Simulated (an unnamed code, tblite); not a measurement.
Removing an electron: Cu(AsMe3)Me (C4H12AsCu). Charge 0, multiplicity 1. Geometry: PBE-D4/def2-SVP. The unnamed code, gas phase; energy differences of separate SCF runs; the oxidised species was run as a doublet alone.

Cartesian coordinates in Å:
```
Cu 0.759 -1.357 -1.019
As -0.184 0.328 0.246
C 1.036 1.532 1.209
C -1.313 1.642 -0.685
C -1.388 -0.198 1.709
H 0.469 2.295 1.778
H 1.703 2.031 0.480
H 1.659 0.936 1.903
H -0.714 2.143 -1.469
H -2.156 1.114 -1.171
H -1.706 2.397 0.024
H -2.232 -0.778 1.290
H -0.835 -0.844 2.417
H -1.775 0.693 2.241
C 1.544 -2.760 -2.071
H 0.781 -3.283 -2.688
H 2.034 -3.525 -1.430
H 2.318 -2.365 -2.765
```

The xTB rows come from tblite.

| level | −HOMO (eV) | vertical IE (eV) | −LUMO (eV) | HOMO–LUMO gap (eV) |
| --- | --- | --- | --- | --- |
| GFN1-xTB | 9.93 | 12.79 | 6.60 | 3.33 |
| GFN2-xTB | 8.08 | 11.40 | 3.91 | 4.17 |
| HF/def2-TZVP | 7.76 | 5.94 | -2.24 | 10.00 |
| PBE-D4/def2-TZVP | 4.45 | 7.47 | 0.72 | 3.73 |
| PBE0-D4/def2-TZVP | 5.45 | 7.35 | -0.10 | 5.55 |

Relaxing the oxidised species (PBE-D4/def2-SVP) changes its energy by -0.26 eV at PBE-D4/def2-TZVP, so the adiabatic ionisation energy to this nearest minimum is 7.21 eV. At PBE0-D4/def2-TZVP it is 7.07 eV.   Raw xTB energy differences between charge states are shifted by several eV; the methods need an empirical correction for them.

Run times (inputs of 18 atoms), wall time on Arm Neoverse V1: PBE0-D4/def2-TZVP single point in the unnamed code (2 runs), 10 to 26 s each on 4 threads. The hosts were shared, and the unnamed code was a development build.
